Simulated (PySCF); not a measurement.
C5H8BrNO2Si.
Structure used (PBE0-D3(BJ)/def2-SVP), in Å, numbered top down from 1:
```xyz
18
C5H8BrNO2Si angstrom
C     -0.6856    2.5026    1.4185
C      0.6269    1.7575    1.3422
C      0.7490    0.6605    2.3950
C      2.0902   -0.0537    2.3774
O      3.1758    0.8308    2.6118
Si     3.1849    2.3538    2.0065
Br     3.8815    3.7997    3.4895
C      4.3749    2.4389    0.5929
N      5.1120    2.4649   -0.3016
O      1.6791    2.7178    1.4773
H     -0.8080    2.9576    2.4131
H     -0.7078    3.3049    0.6680
H     -1.5312    1.8238    1.2336
H      0.7259    1.2976    0.3401
H      0.5823    1.1013    3.3936
H     -0.0503   -0.0800    2.2314
H      2.2406   -0.5666    1.4097
H      2.1242   -0.8228    3.1634
```

Computed with PySCF, PBE0-D3(BJ)/def2-SVP geometry optimisation, gas phase.

Take the most abundant isotopes and a rigid rotor. The values belong to one conformer with, in the numbering `[CH3:1][C@@H:2]1[CH2:3][CH2:4][O:5][Si@@:6]([Br:7])([C:8]#[N:9])[O:10]1`, C1–C2–C3–C4 -177°, C2–C3–C4–O5 60°, C3–C4–O5–Si6 -37°, C4–O5–Si6–Br7 137°.

(1) Give the principal moments of inertia and the rotational constants in MHz.

(2) What kind of rotor is it?

(3) Is it planar, by Δ = Ic − Ia − Ib?

(4) Give the other two planar moments, Paa and Pbb, and the rms extents of the mass along the axes.

(5) Predict some low-J microwave lines.

(6) Estimate the classical rotational partition function at 25 K, 50 K and 298.15 K.

Answers

(1) Ia = 470.68, Ib = 867.24, Ic = 998.35 u·Å²; 505379 MHz·u·Å²/I gives A = 1074, B = 582.7, C = 506.2 MHz.

(2) An asymmetric top: κ = (2 × 582.7 − 1074 − 506.2)/(1074 − 506.2) = -0.73.

(3) Not planar: Δ = Ic − Ia − Ib = -339.57 u·Å². For a rigid frame Δ = −2 Σ m c², so Σ m c² = 169.79 u·Å² lies off the ab plane: 23.91 from hydrogen and 145.87 from heavier atoms. The atom farthest from that plane is 2.82 Å away.

(4) Paa = Σ m a² = (Ib + Ic − Ia)/2 = 697.45 and Pbb = Σ m b² = (Ia + Ic − Ib)/2 = 300.89 u·Å². With the mass M = 220.95 u, the rms extents √(P/M) along a, b and c are 1.78, 1.17, 0.88 Å.

(5) The dipole components are |μa| = 4.39 D, |μb| = 2.67 D, |μc| = 1.30 D. The squared components, which scale the intensities, stand as 1.00 : 0.37 : 0.09 (a : b : c). Some lines, for components of 0.1 D or more:

```tsv
type	branch	J(Ka,Kc)	MHz	lower level (cm⁻¹)
c	Q	3(1,3) ← 3(0,3)	335	0.217
c	Q	1(1,1) ← 1(0,1)	491	0.036
b	Q	1(1,0) ← 1(0,1)	568	0.036
c	Q	2(2,1) ← 2(1,1)	1473	0.130
b	R	1(1,1) ← 0(0,0)	1580	0.000
b	R	2(0,2) ← 1(1,1)	1679	0.053
b	Q	3(2,2) ← 3(1,3)	1822	0.228
a	R	2(1,2) ← 1(1,1)	2101	0.053
a	R	2(0,2) ← 1(0,1)	2170	0.036
a	R	2(1,1) ← 1(1,0)	2254	0.055
b	Q	3(3,0) ← 3(2,1)	2611	0.290
a	R	3(1,3) ← 2(1,2)	3147	0.123
a	R	3(0,3) ← 2(0,2)	3234	0.109
a	R	3(2,1) ← 2(2,0)	3299	0.180
b	R	3(1,3) ← 2(0,2)	3570	0.109
c	R	2(2,0) ← 1(1,0)	3736	0.055
c	R	2(2,1) ← 1(1,1)	3804	0.053
b	R	2(2,0) ← 1(1,1)	3812	0.053
c	R	3(1,2) ← 2(0,2)	4029	0.109
b	R	3(2,2) ← 2(1,1)	4740	0.130
c	R	3(2,1) ← 2(1,1)	4781	0.130
c	R	3(2,2) ← 2(1,2)	4969	0.123
b	R	3(2,1) ← 2(1,2)	5010	0.123
b	R	3(3,1) ← 2(2,0)	5910	0.180
c	R	3(3,0) ← 2(2,0)	5910	0.180
```

(6) Point group C1, symmetry number σ = 1; q = (√π/σ)·√((kT/h)³/(ABC)), k/h = 20836.6 MHz/K: 37400 at 25 K, 106000 at 50 K, 1540000 at 298.15 K.

PBE0-D3(BJ)/def2-SVP frequencies: not computed here. No vibrational averaging or centrifugal distortion is included, and the geometry carries the error of its method. A rigid rotor knows nothing of internal rotation, which can split or shift real lines. Quadrupole hyperfine structure (14N, 79Br) is left out.

The PBE0-D3(BJ)/def2-SVP geometry optimisation behind this (18 atoms in its input) took 10 min (wall time) on one thread (processor not recorded).
